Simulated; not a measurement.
Reactions of CH₆GeS (`C[S][GeH3]`).

Gas-phase electronic energies from the program, PBE0-D4/def2-TZVP geometries. CCSD(T)/CBS is the MP2 limit (def2-TZVPP, def2-QZVPP) plus CCSD(T) − MP2 in def2-TZVPP, frozen cores. This one scheme is used for every species, atoms too. No spin–orbit coupling; open shells (•) take unrestricted orbitals. Spin–orbit coupling would lower the free atoms: a little for Cl. Bonds to Ge are less sure, by a few kJ/mol each and by 10 to 20 or more in all where they break to atoms, as the def2 sets lack core-valence functions. Scalar relativity is left out up to krypton. One conformer a species, not always the lowest.

Order these by ΔE at CCSD(T)/CBS, lowest first. (Estimate.)
A. `C[S][GeH3]` + `[CH3][GeH3]` → `C[CH2][GeH3]` + `[SH][GeH3]`
B. `C[S][GeH3]` + Cl• → `C[S][GeH2]`• + HCl
C. `C[S][GeH3]` + `NB(O)F` → `NB(F)[O][GeH3]` + CH₃SH
D. `C[S][GeH3]` + `N[SiH3]` → `[SiH3][NH][GeH3]` + CH₃SH
E. `C[S][GeH3]` + `C1=CN1` → `[GeH3][N]1C=C1` + CH₃SH
F. `C[S][GeH3]` + `NCBO` → `CB(O)CN` + `[SH][GeH3]`

B (-82.2 kJ/mol), F (-43.5 kJ/mol), A (-3.5 kJ/mol), C (+8.6 kJ/mol), D (+34.3 kJ/mol), E (+58.0 kJ/mol).

Largest T1 diagnostic: 0.015, for `C[S][GeH2]`•.

Wall times of runs on species here (2 to 13 atoms): PBE0-D4/def2-TZVPP single point (15 runs), 0.2 to 3.5 s each; PBE0-D4/def2-TZVP vibrational analysis (12 runs), 1.5 s to 2.4 min each. They ran on 2 to 4 threads of various AMD EPYC, Arm Neoverse and Intel Xeon processors (where recorded). Some hosts were shared, and the program was a development build.
